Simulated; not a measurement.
Program: an electronic-structure code. Geometries: PBE0-D4/def2-TZVP. ΔE: electronic, gas phase. CBS: MP2 limit from def2 TZ/QZ plus the TZ coupled-cluster correction, frozen cores. This one scheme is used for every species. Each species was taken in one conformer, which may not be the lowest.

Reaction (ligand exchange at the Si–O bond): `N[Si]O` + `CNC` → `CN(C)[Si]N` + H₂O

```csv
species,SCS-MP2/def2-QZVPP energy (Eh)
`N[Si]O`,-420.73051
`CNC`,-134.92601
`CN(C)[Si]N`,-479.29739
H₂O,-76.34808
```

Q: Work out ΔE.

A: ΔE = (-479.29739) + (-76.34808) − (-420.73051) − (-134.92601) = 0.01105 Eh = +29.0 kJ/mol. CCSD(T)/CBS gives +26.5 kJ/mol.

Largest T1 diagnostic among the species: 0.014.

In def2-TZVPP, CCSD(T) changes the Hartree–Fock value by −25.3 kJ/mol (the triples alone add −4.5 kJ/mol) and MP2 changes it by −29.7 kJ/mol. Leaving LDA and LC-ωPBE aside and taking each functional with its dispersion term where it has one, the values, not all of them listed here, spread over 16.0 kJ/mol, from revPBE-D4 to B2PLYP. LDA lies −11.5 kJ/mol from PBE without D4.

Wall times of runs on species here (3 to 13 atoms): revPBE-D4/def2-TZVPP single point (4 runs), 0.2 to 2.6 s each; PBE0-D4/def2-TZVP vibrational analysis (4 runs), 0.8 s to 3.4 min each. They ran on 2 to 4 threads of AMD EPYC 7R13 or Arm Neoverse V1 (where recorded). Some hosts were shared with other jobs. The program was a development build.
